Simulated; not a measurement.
`[SiH3][Se][GeH3]` + `C=O` → `O=C[Se][GeH3]` + SiH₄  (formal exchange of groups at the Se–Si bond)

Program: an electronic-structure code. Geometries: PBE0-D4/def2-TZVP. ΔE: electronic, gas phase. CCSD(T)/CBS adds triple-zeta CCSD(T) − MP2 to the extrapolated MP2 energy (def2 sets, frozen cores). This one scheme is used for every species. DFT in def2-TZVPP. B3LYP here is the variant with VWN-RPA as its local correlation; programs differ in this. For Ge, Se outer-core shells are correlated without core-valence functions, which leaves a few kJ/mol of doubt a bond. Scalar relativity is left out up to krypton. One conformer a species, not always the lowest.

```csv
level,ΔE (kJ/mol),difference from CCSD(T)/CBS
PBE-D4,35.0,-21.3
PBE0-D4,49.4,-6.9
B3LYP-D4,42.8,-13.5
ωB97X-V,51.8,-4.5
ωB97M-V,52.6,-3.7
PBE,34.0,-22.3
r2SCAN,37.7,-18.6
PBE0,48.3,-8.0
HF/def2-TZVPP,69.2,12.9
SCS-MP2/def2-TZVPP,53.0,-3.3
CCSD/def2-TZVPP,56.2,-0.1
MP2/def2-QZVPP,55.4,-0.9
SCS-MP2/def2-QZVPP,56.4,0.1
HF/CBS(def2),69.6,13.3
MP2/CBS(def2),57.7,1.4
CCSD/CBS(def2),61.9,5.6
CCSD(T)/CBS,56.3,0
```

Largest T1 diagnostic among the species: 0.015.

In def2-TZVPP, CCSD(T) changes the Hartree–Fock value by −18.6 kJ/mol (the triples alone add −5.6 kJ/mol) and MP2 changes it by −17.2 kJ/mol. From PBE to PBE0 (25 % exact exchange), in def2-TZVPP and without D4, ΔE moves by +14.3 kJ/mol.

CCSD(T)/CBS has its own doubt, a few kJ/mol and more with outer-core shells, so smaller differences from it don't rank the levels.

Wall times of runs on species here (4 to 9 atoms): PBE-D4/def2-TZVPP single point (4 runs), 0.4 to 2.8 s each; B97M-V/def2-TZVPP single point (3 runs), 1.1 to 3.8 s each; PBE0-D4/def2-TZVP vibrational analysis (3 runs), 4 to 96 s each; CCSD(T)/def2-TZVPP single point (4 runs), 1 s to 2.7 min each. They ran on 2 to 4 threads of Arm Neoverse V2 or Intel Xeon Platinum 8581C (where recorded). Some hosts were shared with other jobs. The program was a development build.
